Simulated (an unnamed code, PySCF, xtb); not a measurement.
Energy difference 2 R1 → P1, each structure at its B3LYP-D3(BJ)/def2-TZVP stationary point, reached from a drawn start (curvature not checked).
R1, I2Zn (SMILES [I][Zn][I]) (charge 0, multiplicity 1, Z-matrix in Å and degrees):
```
Zn
I 1 2.4341
I 1 2.4341 2 179.99
```
P1, I4Zn2 (SMILES [I][Zn]1[I][Zn]([I])[I]1) (charge 0, multiplicity 1, Z-matrix in Å and degrees):
```
Zn
I 1 2.4616
I 1 2.6490 2 130.24
Zn 3 2.6498 1 80.25 2 179.63
I 4 2.4616 3 130.04 1 -179.63
I 4 2.6491 5 130.20 3 -179.86
```

| level | reaction energy (kcal/mol) |
|---|---|
| GFN1-xTB | -17.53 |
| HF/def2-TZVPP | -11.34 |
| PBE/def2-TZVPP | -17.21 |
| BLYP/def2-TZVPP | -9.21 |
| r2SCAN-D3(BJ)/def2-TZVPP | -22.63 |
| B3LYP/def2-TZVPP | -12.10 |
| B3LYP-D4/def2-TZVPP | -19.96 |
| PBE0/def2-TZVPP | -18.65 |
| BHLYP/def2-TZVPP | -14.38 |
| MP2/def2-SVP | -19.32 |
| MP2/def2-TZVPP | -20.23 |
| MP2/def2-QZVPP | -21.01 |
| CCSD/def2-SVP | -17.51 |
| MP2/CBS(def2-TZVPP, def2-QZVPP) + ΔCCSD(T)/def2-TZVPP | -21.24 |

P less R. No zero-point or thermal terms; singlets are restricted closed shells; no spin–orbit coupling. The spin states of the d-block species are the ones drawn and need not be the lowest.

Frozen-core correlation throughout. In cc and def2 sets filled d and f shells under p-block atoms count as core. CBS: X⁻³ extrapolation of the correlation energy, Hartree–Fock from the larger set.

Codes used: unnamed code (Gaussian basis) for Hartree–Fock, density functionals and correlated methods; PySCF for the D3/D4 terms; xtb for the GFN methods. Each number belongs to the level named beside it. Elements past Kr take the def2 small-core potentials, without spin–orbit coupling.

The unnamed code is a first-principles code.
